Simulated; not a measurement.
Values are calculated unless marked as measured or tabulated.
All-electron atom: La4+ in [Kr] 4d10 5s2 5p5. Code: a radial shooting solver on a logarithmic mesh with Libxc functionals. Model: scalar-relativistic Kohn-Sham, PW91, spin-polarised, spherical densities, finite nucleus; open shells are filled with parallel spins first (spin-orbit coupling, left out, can overturn this in heavy ions); Fermi nuclear charge, rms radius 4.855 fm.

Unscreened Slater integrals over Kohn-Sham orbitals (hartree). They are taken over the spin-up orbitals.

\begin{tabular}{lr}
integral & value \\ \hline
F0(5p,5p) & 0.52717 \\
F2(5p,5p) & 0.28735 \\
F0(5p,5s) & 0.55647 \\
G1(5p,5s) & 0.37705 \\
F0(5p,4d) & 0.65196 \\
F2(5p,4d) & 0.19537 \\
G1(5p,4d) & 0.057239 \\
G3(5p,4d) & 0.055790 \\
F0(5s,5s) & 0.59327 \\
F0(5s,4d) & 0.72026 \\
G2(5s,4d) & 0.083220 \\
F0(4d,4d) & 1.1759 \\
F2(4d,4d) & 0.59912 \\
F4(4d,4d) & 0.40062 \\
\end{tabular}

Derived for the open shells (J is the average intra-shell exchange parameter used in DFT+U). 5p: J = F2/5 = 0.05747 hartree.

Run time: the calculation behind this took 0.32 s (wall time) on one thread (processor not recorded).
